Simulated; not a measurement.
**Nudged elastic band run: BF2H6NO**

input.yaml

```yaml
crystal:
  periodic: [false, false, false]
  atoms:
    - { symbol: B, position_ang: [-0.342111, -1.054324, -0.483007] }
    - { symbol: H, position_ang: [0.650265, -1.218475, -1.185686] }
    - { symbol: F, position_ang: [-1.471551, -1.711547, -0.903533] }
    - { symbol: F, position_ang: [-0.099639, -1.26148, 0.889129] }
    - { symbol: H, position_ang: [0.011693, 1.042478, 0.004828] }
    - { symbol: "N", position_ang: [-0.704763, 0.540149, -0.558637] }
    - { symbol: H, position_ang: [2.145574, 0.88676, 1.046437] }
    - { symbol: O, position_ang: [1.238669, 1.040382, 1.334178] }
    - { symbol: H, position_ang: [-0.707059, 0.88159, -1.518754] }
    - { symbol: H, position_ang: [-1.627315, 0.709842, -0.152998] }
    - { symbol: H, position_ang: [0.906237, 0.144623, 1.527945] }
basis:
  gaussian: { orbitals: def2-SVP }
hamiltonian:
  xc: pbe0
  dispersion: d4
neb:
  order_check: false
  images: 5
  f_tol: 0.05
  max_iterations: 60
  spring: 0.1
  final_atoms:
    - { symbol: B, position_ang: [-1.0366512, -0.68125447, -0.20759254] }
    - { symbol: H, position_ang: [3.28405945, -1.02777472, -0.45961613] }
    - { symbol: F, position_ang: [-0.3543472, -1.4097311, -1.07602739] }
    - { symbol: F, position_ang: [-1.19340117, -1.14852242, 1.0299919] }
    - { symbol: H, position_ang: [0.30291127, 1.21278624, 0.4449304] }
    - { symbol: "N", position_ang: [-1.62206779, 0.54190091, -0.57528096] }
    - { symbol: H, position_ang: [2.73659339, -0.57845891, -0.17404794] }
    - { symbol: O, position_ang: [1.06744086, 0.79441681, 0.86035315] }
    - { symbol: H, position_ang: [-1.59998407, 0.86876162, -1.53170807] }
    - { symbol: H, position_ang: [-2.29167101, 1.01175035, 0.01855042] }
    - { symbol: H, position_ang: [0.70711747, 0.41612369, 1.67034916] }
  initial_path:
    images:
      - { positions_ang: [[-0.342111, -1.054324, -0.483007], [0.650265, -1.218475, -1.185686], [-1.471551, -1.711547, -0.903533], [-0.099639, -1.26148, 0.889129], [0.011693, 1.042478, 0.004828], [-0.704763, 0.540149, -0.558637], [2.145574, 0.88676, 1.046437], [1.238669, 1.040382, 1.334178], [-0.707059, 0.88159, -1.518754], [-1.627315, 0.709842, -0.152998], [0.906237, 0.144623, 1.527945]] }
      - { positions_ang: [[-0.36330431, -1.07743546, -0.44858025], [0.78876891, -1.1339011, -0.8117293], [-1.17526947, -1.68563266, -1.13400453], [-0.39675303, -1.42372235, 0.80718097], [0.08905003, 1.06858299, 0.07785357], [-0.75608355, 0.56658699, -0.48859766], [1.90622241, 0.55031785, 0.7968406], [1.30283848, 1.05737365, 1.12157159], [-0.7939033, 0.90402443, -1.44464675], [-1.65604527, 0.72646739, -0.04528813], [1.05447911, 0.44733627, 1.56930188]] }
      - { positions_ang: [[-0.38449762, -1.10054692, -0.41415349], [0.92727282, -1.04932719, -0.4377726], [-0.87898794, -1.65971832, -1.36447606], [-0.69386707, -1.5859647, 0.72523293], [0.16640705, 1.09468797, 0.15087914], [-0.80740411, 0.59302499, -0.41855831], [1.66687082, 0.21387571, 0.54724419], [1.36700796, 1.07436529, 0.90896518], [-0.8807476, 0.92645886, -1.37053949], [-1.68477554, 0.74309278, 0.06242173], [1.20272121, 0.75004954, 1.61065877]] }
      - { positions_ang: [[-0.40569093, -1.12365838, -0.37972674], [1.06577673, -0.96475329, -0.0638159], [-0.5827064, -1.63380398, -1.59494759], [-0.9909811, -1.74820705, 0.6432849], [0.24376408, 1.12079296, 0.22390472], [-0.85872466, 0.61946298, -0.34851897], [1.42751922, -0.12256644, 0.29764779], [1.43117745, 1.09135694, 0.69635878], [-0.9675919, 0.94889329, -1.29643224], [-1.71350581, 0.75971817, 0.1701316], [1.35096332, 1.05276281, 1.65201565]] }
      - { positions_ang: [[-0.61601102, -0.97619041, -0.32234867], [1.80520431, -0.98576043, -0.19574931], [-0.50658667, -1.55911302, -1.42197419], [-1.05845446, -1.54831217, 0.77218723], [0.26347981, 1.15145738, 0.29757994], [-1.11317237, 0.59360896, -0.4241063], [1.86387728, -0.27453059, 0.14041588], [1.30993192, 0.9923769, 0.75102357], [-1.17838929, 0.92218273, -1.37485751], [-1.90622754, 0.84372889, 0.11960454], [1.13634803, 0.84054977, 1.65812682]] }
      - { positions_ang: [[-0.82633111, -0.82872244, -0.26497061], [2.54463188, -1.00676758, -0.32768272], [-0.43046693, -1.48442206, -1.24900079], [-1.12592781, -1.3484173, 0.90108957], [0.28319554, 1.18212181, 0.37125517], [-1.36762008, 0.56775493, -0.49969363], [2.30023533, -0.42649475, -0.01681603], [1.18868639, 0.89339686, 0.80568836], [-1.38918668, 0.89547218, -1.45328279], [-2.09894928, 0.92773962, 0.06907748], [0.92173275, 0.62833673, 1.66423799]] }
      - { positions_ang: [[-1.0366512, -0.68125447, -0.20759254], [3.28405945, -1.02777472, -0.45961613], [-0.3543472, -1.4097311, -1.07602739], [-1.19340117, -1.14852242, 1.0299919], [0.30291127, 1.21278624, 0.4449304], [-1.62206779, 0.54190091, -0.57528096], [2.73659339, -0.57845891, -0.17404794], [1.06744086, 0.79441681, 0.86035315], [-1.59998407, 0.86876162, -1.53170807], [-2.29167101, 1.01175035, 0.01855042], [0.70711747, 0.41612369, 1.67034916]] }
```

Run as:

```bash
$ dft run input.yaml --threads 2 --pin off --max-ram 3072MiB --backend cpu --events-out ev --progress --plain --runs-dir out
```

Output, in part (warnings, iteration lines, the closing report on the highest movable image, with atoms numbered from 0):

```
NEB end point (image 0): max|allowed force component| = 1.132e-2 eV/Å (the criterion of neb.relax_end_points is 1.000e-2)
NEB end point (image 6): max|allowed force component| = 2.873e-2 eV/Å (the criterion of neb.relax_end_points is 1.000e-2)
NEB iter   1: max|band force component| = 1.639e1 eV/Å  barrier→ = 3.0526 eV  barrier← = 2.6853 eV  Δτ_max = 0.2000 Å  (180 SCF iters)
NEB iter   2: max|band force component| = 3.125e0 eV/Å  barrier→ = 1.4033 eV  barrier← = 1.0361 eV  Δτ_max = 0.1944 Å  (149 SCF iters)
NEB iter   3: max|band force component| = 1.057e1 eV/Å  barrier→ = 2.0660 eV  barrier← = 1.6988 eV  Δτ_max = 0.1003 Å  (152 SCF iters)
NEB iter   4: max|band force component| = 1.019e0 eV/Å  barrier→ = 1.1205 eV  barrier← = 0.7533 eV  Δτ_max = 0.1836 Å  (144 SCF iters)
NEB iter   5: max|band force component| = 6.337e-1 eV/Å  barrier→ = 1.2895 eV  barrier← = 0.9223 eV  Δτ_max = 0.1665 Å  (143 SCF iters)
NEB iter   6: max|band force component| = 1.389e0 eV/Å  barrier→ = 1.4724 eV  barrier← = 1.1052 eV  CI = image 3  Δτ_max = 0.2000 Å  (138 SCF iters)
NEB iter   7: max|band force component| = 8.624e-1 eV/Å  barrier→ = 1.4595 eV  barrier← = 1.0923 eV  CI = image 3  Δτ_max = 0.0659 Å  (150 SCF iters)
NEB iter   8: max|band force component| = 4.681e-1 eV/Å  barrier→ = 1.3805 eV  barrier← = 1.0133 eV  CI = image 3  Δτ_max = 0.0980 Å  (147 SCF iters)
NEB iter   9: max|band force component| = 4.387e-1 eV/Å  barrier→ = 1.3620 eV  barrier← = 0.9947 eV  CI = image 3  Δτ_max = 0.0820 Å  (145 SCF iters)
NEB iter  10: max|band force component| = 3.491e-1 eV/Å  barrier→ = 1.3483 eV  barrier← = 0.9811 eV  CI = image 3  Δτ_max = 0.0402 Å  (148 SCF iters)
NEB iter  11: max|band force component| = 2.178e-1 eV/Å  barrier→ = 1.3354 eV  barrier← = 0.9682 eV  CI = image 3  Δτ_max = 0.0291 Å  (150 SCF iters)
NEB iter  12: max|band force component| = 1.380e-1 eV/Å  barrier→ = 1.3278 eV  barrier← = 0.9606 eV  CI = image 3  Δτ_max = 0.0298 Å  (151 SCF iters)
NEB iter  13: max|band force component| = 6.198e-2 eV/Å  barrier→ = 1.3228 eV  barrier← = 0.9556 eV  CI = image 3  Δτ_max = 0.0582 Å  (151 SCF iters)
NEB iter  14: max|band force component| = 7.961e-2 eV/Å  barrier→ = 1.3201 eV  barrier← = 0.9529 eV  CI = image 3  Δτ_max = 0.0291 Å  (149 SCF iters)
NEB iter  15: max|band force component| = 7.047e-2 eV/Å  barrier→ = 1.3184 eV  barrier← = 0.9512 eV  CI = image 3  Δτ_max = 0.0291 Å  (143 SCF iters)
NEB iter  16: max|band force component| = 6.685e-2 eV/Å  barrier→ = 1.3168 eV  barrier← = 0.9496 eV  CI = image 3  Δτ_max = 0.0291 Å  (135 SCF iters)
NEB iter  17: max|band force component| = 5.688e-2 eV/Å  barrier→ = 1.3152 eV  barrier← = 0.9480 eV  CI = image 3  Δτ_max = 0.0291 Å  (151 SCF iters)
NEB iter  18: max|band force component| = 5.378e-2 eV/Å  barrier→ = 1.3136 eV  barrier← = 0.9464 eV  CI = image 3  Δτ_max = 0.0291 Å  (150 SCF iters)
NEB iter  19: max|band force component| = 5.225e-2 eV/Å  barrier→ = 1.3120 eV  barrier← = 0.9447 eV  CI = image 3  Δτ_max = 0.0291 Å  (151 SCF iters)
NEB iter  20: max|band force component| = 5.147e-2 eV/Å  barrier→ = 1.3105 eV  barrier← = 0.9432 eV  CI = image 3  Δτ_max = 0.0291 Å  (143 SCF iters)
NEB iter  21: max|band force component| = 4.897e-2 eV/Å  barrier→ = 1.3090 eV  barrier← = 0.9418 eV  CI = image 3  Δτ_max = 0.0291 Å  (143 SCF iters)
NEB iter  22: max|band force component| = 4.924e-2 eV/Å  barrier→ = 1.3077 eV  barrier← = 0.9405 eV  CI = image 3  Δτ_max = 0.0430 Å  (30 SCF iters)
NEB iter  23: max|band force component| = 4.954e-2 eV/Å  barrier→ = 1.3060 eV  barrier← = 0.9388 eV  CI = image 3  Δτ_max = 0.0431 Å  (29 SCF iters)
NEB iter  24: max|band force component| = 4.974e-2 eV/Å  barrier→ = 1.3047 eV  barrier← = 0.9375 eV  CI = image 3  Δτ_max = 0.0332 Å  (30 SCF iters)
NEB iter  25: max|band force component| = 4.978e-2 eV/Å  barrier→ = 1.3040 eV  barrier← = 0.9368 eV  CI = image 3  Δτ_max = 0.0285 Å  (30 SCF iters)
NEB iter  26: max|band force component| = 5.809e-2 eV/Å  barrier→ = 1.3039 eV  barrier← = 0.9367 eV  CI = image 3  Δτ_max = 0.0143 Å  (30 SCF iters)
NEB iter  27: max|band force component| = 3.426e-2 eV/Å  barrier→ = 1.3036 eV  barrier← = 0.9364 eV  CI = image 3  Δτ_max = 0.0000 Å  (289 SCF iters)
Total energy: -9730.40831367 eV, -357.5859100197 hartree
Atom 0 at    -0.379874    -0.891130    -0.333175 Å, force     0.008824     0.009663    -0.003477 eV/Å
Atom 1 at     1.045243    -0.869405    -0.420756 Å, force    -0.006931    -0.006763     0.005079 eV/Å
Atom 2 at    -0.653949    -1.690271    -1.396951 Å, force     0.000633    -0.001632     0.002731 eV/Å
Atom 3 at    -0.657546    -1.418409     0.894249 Å, force    -0.007563    -0.007144     0.005389 eV/Å
Atom 4 at     0.347507     1.115872     0.379698 Å, force     0.035590     0.004149     0.015038 eV/Å
Atom 5 at    -0.828941     0.558468    -0.421295 Å, force    -0.007774    -0.006865     0.000984 eV/Å
Atom 6 at     1.263816    -0.130981     0.155820 Å, force     0.010313     0.029156    -0.007050 eV/Å
Atom 7 at     1.320258     0.993615     0.793502 Å, force    -0.027842    -0.020069    -0.017757 eV/Å
Atom 8 at    -0.892773     0.893554    -1.381191 Å, force     0.000274     0.000148    -0.000448 eV/Å
Atom 9 at    -1.748122     0.668826     0.006122 Å, force    -0.001242     0.000450    -0.002622 eV/Å
Atom 10 at     1.184380     0.769859     1.723878 Å, force    -0.004282    -0.001094     0.002132 eV/Å
Dipole moment:    -0.047033     0.638230     0.224088 e Å
```

It converged. The band force fell under the threshold earlier too, but the program's further tests of the path sent the band on. The order of the stationary point at the top wasn't checked. The orbitals stay closed-shell, which can raise the energy where a bond breaks towards radicals; this wasn't checked here.

Final band (atoms are numbered from 1 in the order of the input):

| image | path coordinate (Å) | energy (kcal/mol) | B1–H2 (Å) | H5–N6 (Å) | H7–O8 (Å) |
| --- | --- | --- | --- | --- | --- |
| 0 | 0.00 | 0.0 | 1.23 | 1.04 | 0.96 |
| 1 | 1.00 | 1.3 | 1.23 | 1.04 | 0.97 |
| 2 | 1.99 | 2.9 | 1.24 | 1.04 | 0.98 |
| 3 | 2.94 | 30.1 | 1.43 | 1.53 | 1.29 |
| 4 | 4.31 | 10.5 | 2.55 | 2.06 | 2.21 |
| 5 | 5.55 | 8.9 | 3.41 | 2.17 | 2.35 |
| 6 | 6.81 | 8.5 | 4.34 | 2.28 | 2.40 |

Run time: 5.1 min on 2 threads of Intel(R) Xeon(R) Platinum 8488C (Sapphire Rapids), on a shared host, peak memory 0.24 GiB.
